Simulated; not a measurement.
The berkelium ion Bk2+, 95 electrons, occupied as [Rn] 5f9. Calculated with a radial shooting solver on a logarithmic mesh with Libxc functionals: non-relativistic Kohn-Sham, PBE, spin-polarised, spherical densities, point nucleus; open shells are filled with parallel spins first (spin-orbit coupling, left out, can overturn this in heavy ions); relativity is left out, which matters for an element this heavy.

Unscreened Slater integrals over Kohn-Sham orbitals (eV). They are taken over the spin-up orbitals. Empty in this configuration: 6d.

| integral | value |
|---|---|
| F0(5f,5f) | 22.389 |
| F2(5f,5f) | 11.136 |
| F4(5f,5f) | 7.2766 |
| F6(5f,5f) | 5.3452 |
| F0(5f,6p) | 16.151 |
| F2(5f,6p) | 6.5586 |
| G2(5f,6p) | 3.7141 |
| G4(5f,6p) | 2.8166 |
| F0(5f,6s) | 17.617 |
| G3(5f,6s) | 4.0831 |
| F0(5f,6d) | 11.944 |
| F2(5f,6d) | 3.5585 |
| F4(5f,6d) | 1.8059 |
| G1(5f,6d) | 1.7300 |
| G3(5f,6d) | 1.3512 |
| G5(5f,6d) | 1.0319 |
| F0(6p,6p) | 13.856 |
| F2(6p,6p) | 7.5894 |
| F0(6p,6s) | 14.626 |
| G1(6p,6s) | 10.054 |
| F0(6p,6d) | 11.047 |
| F2(6p,6d) | 5.3732 |
| G1(6p,6d) | 6.1748 |
| G3(6p,6d) | 3.8407 |
| F0(6s,6s) | 15.578 |
| F0(6s,6d) | 11.379 |
| G2(6s,6d) | 4.0427 |
| F0(6d,6d) | 9.5428 |
| F2(6d,6d) | 5.0492 |
| F4(6d,6d) | 3.3468 |

Derived for the open shells (J is the average intra-shell exchange parameter used in DFT+U). 5f: F4/F2 = 0.653, F6/F2 = 0.480, J = (286 F2 + 195 F4 + 250 F6)/6435 = 0.9231 eV.

The calculation behind this took 0.39 s of wall time on one thread of Arm Neoverse N1. The host was shared, so the time is rough.
